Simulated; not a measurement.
CH4BrNSi, SMILES `C=N[SiH2]Br`, 8 atoms. The species carries charge 0 and has multiplicity 1. Correlated methods include outer-core shells of Br, which these sets cover unevenly. Scalar relativity is left out up to krypton. All runs use 4 threads of an Arm Neoverse V2 on a shared host. Correlated methods freeze the cores.

(1) How many basis functions does each run have, and how long does it take? RKS PBE0-D4/def2-TZVP frequencies; RHF-CCSD(T)/def2-SVP energy; RKS r2SCAN-D4/def2-TZVPP energy and forces; RKS PBE0-D4/def2-SVP energy; RKS HSE06 (plane-wave form)-D4/def2-TZVPP energy; RHF-CCSD(T)/def2-TZVPP energy; RKS ωB97M-V/def2-QZVPP energy; RKS PBE0-D4/def2-QZVPP energy; RHF-MP2/def2-QZVPP energy; direct RPA on PBE orbitals/def2-TZVPP energy; RKS r2SCANh-D4/def2-TZVPP energy; RKS ωB97M-V/def2-SVP energy. (Estimate.)

## Answers

(1) The calculation gave: Other jobs shared the machine, so times are rough.

```tsv
level	job	functions	wall time	peak host memory (GiB)
RKS PBE0-D4/def2-SVP	energy	98	0.85 s	0.4
RKS HSE06 (plane-wave form)-D4/def2-TZVPP	energy	208	2 s	0.53
direct RPA on PBE orbitals/def2-TZVPP	energy	208	2.7 s	0.41
RHF-CCSD(T)/def2-SVP	energy	98	2.8 s	0.4
RKS ωB97M-V/def2-SVP	energy	98	3.1 s	0.4
RKS r2SCAN-D4/def2-TZVPP	energy and forces	208	3.2 s	0.27
RKS r2SCANh-D4/def2-TZVPP	energy	208	3.3 s	0.52
RKS PBE0-D4/def2-QZVPP	energy	393	4.8 s	1.3
RHF-MP2/def2-QZVPP	energy	393	11 s	1.9
RKS ωB97M-V/def2-QZVPP	energy	393	12 s	1.6
RHF-CCSD(T)/def2-TZVPP	energy	208	58 s	2.8
RKS PBE0-D4/def2-TZVP	frequencies	171	72 s	0.43
```
